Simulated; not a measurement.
All-electron atom: Bh3+ in [Rn] 5f14 6d3 7p1 (not the ground configuration).

Method: scalar-relativistic Kohn-Sham, PBE, spin-polarised, spherical densities, point nucleus; open shells are filled with parallel spins first (spin-orbit coupling, left out, can overturn this in heavy ions); computed with a radial shooting solver on a logarithmic mesh with Libxc functionals.

Energy parts (hartree):
| part | energy |
|---|---|
| total | -41566.8467 |
| kinetic | 53653.2726 |
| electron-nucleus | -109476.0999 |
| Hartree | 14881.4066 |
| exchange-correlation | -625.4260 |

Orbitals (lengths in bohr, moments of r in powers of bohr; <r^-3> diverges for s and p1/2):
| orbital | occ. | eigenvalue (hartree) | <1/r> | <r^2> | <r^4> | <r^-3> |
|---|---|---|---|---|---|---|
| 1s up | 1 | -6277.818 | 169.8 | 0.0001632 | 8.163e-08 | - |
| 1s down | 1 | -6277.818 | 169.8 | 0.0001632 | 8.163e-08 | - |
| 2s up | 1 | -1250.897 | 39.96 | 0.002391 | 0.00001027 | - |
| 2s down | 1 | -1250.893 | 39.96 | 0.002391 | 0.00001027 | - |
| 2p up | 3 | -964.2602 | 29.46 | 0.002397 | 0.00001161 | 93470 |
| 2p down | 3 | -964.2570 | 29.46 | 0.002397 | 0.00001161 | 93470 |
| 3s up | 1 | -331.4411 | 14.35 | 0.01549 | 0.0003642 | - |
| 3s down | 1 | -331.4399 | 14.35 | 0.01549 | 0.0003642 | - |
| 3p up | 3 | -254.5482 | 11.50 | 0.01808 | 0.0005121 | 24120 |
| 3p down | 3 | -254.5470 | 11.50 | 0.01808 | 0.0005121 | 24120 |
| 3d up | 5 | -204.3288 | 10.43 | 0.01533 | 0.0004077 | 2256 |
| 3d down | 5 | -204.3265 | 10.43 | 0.01533 | 0.0004077 | 2256 |
| 4s up | 1 | -92.85053 | 6.273 | 0.06955 | 0.006890 | - |
| 4s down | 1 | -92.84766 | 6.273 | 0.06955 | 0.006890 | - |
| 4p up | 3 | -67.97658 | 5.191 | 0.08631 | 0.01077 | 6853 |
| 4p down | 3 | -67.97399 | 5.191 | 0.08631 | 0.01077 | 6852 |
| 4d up | 5 | -48.84107 | 4.661 | 0.09308 | 0.01312 | 600.3 |
| 4d down | 5 | -48.83798 | 4.661 | 0.09308 | 0.01312 | 600.3 |
| 4f up | 7 | -30.39487 | 4.313 | 0.08548 | 0.01240 | 140.3 |
| 4f down | 7 | -30.39196 | 4.313 | 0.08548 | 0.01240 | 140.3 |
| 5s up | 1 | -23.69014 | 2.942 | 0.2741 | 0.1044 | - |
| 5s down | 1 | -23.68316 | 2.942 | 0.2742 | 0.1044 | - |
| 5p up | 3 | -15.55804 | 2.433 | 0.3642 | 0.1873 | 1878 |
| 5p down | 3 | -15.55216 | 2.432 | 0.3642 | 0.1872 | 1877 |
| 5d up | 5 | -8.76457 | 2.063 | 0.4778 | 0.3380 | 142.0 |
| 5d down | 5 | -8.75865 | 2.063 | 0.4772 | 0.3368 | 142.0 |
| 5f up | 7 | -2.54274 | 1.575 | 0.8112 | 1.178 | 21.51 |
| 5f down | 7 | -2.52616 | 1.583 | 0.7983 | 1.129 | 21.71 |
| 6s up | 1 | -4.83302 | 1.287 | 1.225 | 2.122 | - |
| 6s down | 1 | -4.79904 | 1.295 | 1.212 | 2.072 | - |
| 6p up | 3 | -2.81923 | 0.9879 | 1.938 | 5.463 | 328.2 |
| 6p down | 3 | -2.75342 | 0.9985 | 1.906 | 5.284 | 337.6 |
| 6d up | 3 | -1.27979 | 0.6822 | 3.898 | 23.66 | 14.49 |
| 6d down | 0 | -1.18438 | 0.6885 | 3.858 | 23.28 | 14.95 |
| 7p up | 1 | -0.84533 | 0.4055 | 10.73 | 161.9 | 55.46 |

The highest occupied level is 7p up at -23.003 eV. The configuration is held as typed, so some empty levels lie below it. The density falls to 0.001 e/bohr^3 at r = 4.17 bohr. Summed over all electrons, <r^2> = 58.26 bohr^2, which gives a Langevin (diamagnetic) susceptibility term of -46.1 x 10^-6 cm^3/mol. Spin moment in Bohr magnetons: 4.

The run behind this took 0.44 s (wall time) on one thread (processor not recorded).
